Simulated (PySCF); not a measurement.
These compounds are isomers of formula C6H10OSi.

A. `C1[SiH](C=C2CC2)CO1`
B. SMILES C(=C1\C[SiH2]1)/C1COC1
C. `O(C=C)/C=C/C(=C)[SiH3]`

Spectrum 1. 13C{1H} NMR (computed): δ 157.4 (CH), 155.7 (CH), 142.6 (C), 137.0 (CH2), 123.5 (CH), 97.6 (CH2).

Spectrum 2. 13C{1H} NMR (computed): δ 149.4 (CH), 135.6 (C), 78.7 (CH2), 46.9 (CH), 1.6 (CH2).

Spectrum 3. 13C{1H} NMR (computed): δ 155.7 (C), 119.7 (CH), 70.7 (CH2), 6.9 (CH2), 6.1 (CH2).

No solvent, fast rotation and ring inversion assumed for equivalent nuclei, non-relativistic Hamiltonian, one conformer. Structure optimised with GFN2-xTB; PBE0/pcSseg-1 with gauge-including orbitals; PySCF 2.14.

References, each an isolated molecule treated in the same way: 13C (σ = 186.93 ppm) against TMS. Shifts are as computed. Against solution values, carbons near 30 ppm lie about +3 ppm off and those near 130 ppm about +5 ppm. Of 1309 compounds with measured shifts, 239 miss one by over three times the rms of a fit or turn the order of signals round; such compounds aren't used in these exercises.

Task: Match each spectrum to its structure.

Result: 1–C, 2–B, 3–A.

- Spectrum 1 (C): 6 13C signals; δC 157.4 is an alkene carbon bearing oxygen; δC 155.7 is an alkene carbon bearing oxygen.
- Spectrum 2 (B): 5 13C signals; δC 149.4 is an alkene CH; δC 135.6 is a fully substituted alkene carbon.
- Spectrum 3 (A): 5 13C signals; δC 155.7 is a fully substituted alkene carbon; δC 119.7 is an alkene CH.

Time and hardware: 3 timed runs behind this (PBE0/pcSseg-1 NMR shielding; inputs of 18 atoms) needed 59 to 60 s of wall time each, on one thread of Arm Neoverse N1. The hosts were shared, so the times are rough.
